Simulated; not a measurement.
Reactions of FGeH5SSi, SMILES `[F][GeH2][SiH2]S`.

Gas-phase electronic energies from the program, PBE0-D4/def2-TZVP geometries. CCSD(T)/CBS adds triple-zeta CCSD(T) − MP2 to the extrapolated MP2 energy (def2 sets, frozen cores). This one scheme is used for every species. def2 core potentials past Kr. For Ge, In, Se outer-core shells are correlated without core-valence functions, which leaves a few kJ/mol of doubt a bond. Scalar relativity is left out up to krypton. Each species was taken in one conformer, which may not be the lowest.

```
                                                                                 reaction  CCSD(T)/CBS(def2) (eV)
                  `[F][GeH2][SiH2]S` + `[CH3][GeH3]` → `[F][GeH2][CH2][GeH3]` + `[SiH3]S`                    0.08
                                 `[F][GeH2][SiH2]S` + H₂Se → `S[SiH2][SeH]` + `[F][GeH3]`                       ?
                  `[F][GeH2][SiH2]S` + `OCCO[SiH3]` → `OCC[SiH2]S` + `[F][GeH2][O][SiH3]`                   -1.32
            `[F][GeH2][SiH2]S` + `OC(F)[O][GeH3]` → `[F][GeH2][O][GeH3]` + `OC(F)[SiH2]S`                       ?
                       `[F][GeH2][SiH2]S` + `OC1=CC1` → `S[SiH2]C1=CC1` + `[OH][GeH2][F]`                   -1.36
                                  `[F][GeH2][SiH2]S` + `CCl` → `S[SiH2]CCl` + `[F][GeH3]`                    0.14
                  `[F][GeH2][SiH2]S` + `C[Se][InH2]` → `C[Se][SiH2]S` + `[F][GeH2][InH2]`                    0.11
      `[F][GeH2][SiH2]S` + `O[SiH](F)[SiH2]Cl` → `[F][GeH2][SiH2]Cl` + `O[SiH](F)[SiH2]S`                   -0.02
                                  `[F][GeH2][SiH2]S` + NH₃ → `[NH2][GeH2][F]` + `[SiH3]S`                       ?
`[F][GeH2][SiH2]S` + `O[SiH2]O[SiH2][SiH3]` → `[SiH3][SiH2]O[SiH2]S` + `O[SiH2][GeH2][F]`                    0.15
```

(1) Fill in the missing values. (An estimate is asked.)

Largest T1 diagnostic: 0.013, for `[F][GeH2][InH2]`.

Results:

(1) Computed: `[F][GeH2][SiH2]S` + H₂Se → `S[SiH2][SeH]` + `[F][GeH3]`: -0.56 eV; `[F][GeH2][SiH2]S` + `OC(F)[O][GeH3]` → `[F][GeH2][O][GeH3]` + `OC(F)[SiH2]S`: -0.43 eV; `[F][GeH2][SiH2]S` + NH₃ → `[NH2][GeH2][F]` + `[SiH3]S`: -0.14 eV.

Wall times of runs on species here (3 to 13 atoms): PBE0-D4/def2-TZVP relaxation (29 runs), 2.4 s to 6.5 min each on 2 to 4 threads, plus one NVIDIA H100 GPU for one of the runs; PBE0-D4/def2-TZVP vibrational analysis (16 runs), 4.5 s to 7.5 min each on 2 to 4 threads. They ran on various AMD EPYC, Arm Neoverse and Intel Xeon processors (where recorded). Some hosts and some GPUs were shared with other jobs. The program was a development build.
